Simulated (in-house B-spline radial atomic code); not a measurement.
Removing one electron from Mt⁹⁹⁺

Closed shell [He] 2s2 2p6. Computed with a B-spline radial code for spherical atoms: Koopmans values of Dirac-Hartree-Fock plus a diagonal self-energy, in second order or with its direct term screened (direct RPA, with the hole-particle interaction, or full time-dependent Hartree-Fock), linearised in energy; no-pair Dirac-Coulomb Hamiltonian, finite nucleus. Shifts add to the Koopmans value (the ΔSCF shift is orbital relaxation alone); the final value takes TDHF screening with Breit and QED.

Command:
```bash
python run_mb.py task.json out
```
Settings (nuclear radius in fm, box in bohr, cutoff in hartree):
```
basis_form          2
Z                   109
core_configuration  [He] 2s2 2p6
rms_radius          6.01962
mass_number         277
speed_of_light      137.036
box_radius          1.587
lmax                7
intervals           54
virtual_cutoff      47524.0
```

Time taken, with all properties: 3.8 s on 1 thread of Intel(R) Xeon(R) Platinum 8259CL CPU @ 2.50GHz, on a shared host.

Energies in eV:

| subshell | Koopmans | ΔSCF shift | second order | direct RPA | hole-particle | TDHF | Breit + QED | final |
| --- | --- | --- | --- | --- | --- | --- | --- | --- |
| 2p3/2 | 36763.35 | -3.122 | ? | ? | ? | ? | ? | ? |
| 2p1/2 | 46346.50 | -7.612 | -4.965 | -4.577 | -4.764 | -4.799 | -210.146 | 46131.56 |
| 2s1/2 | 47209.17 | -4.137 | -5.101 | -4.767 | -4.975 | -5.001 | -202.600 | 47001.57 |

Q: What does the self-energy do to 2p3/2?

A: It shifts the removal energy by -1.295 eV in second order, -1.171 with direct RPA, -1.238 with the hole-particle term and -1.248 with TDHF screening (quasi-particle weight 1.000); Breit and QED add -91.416 eV. The final value is 36670.69 eV, against 36700 ± 500 eV (NIST, tabulated theory).
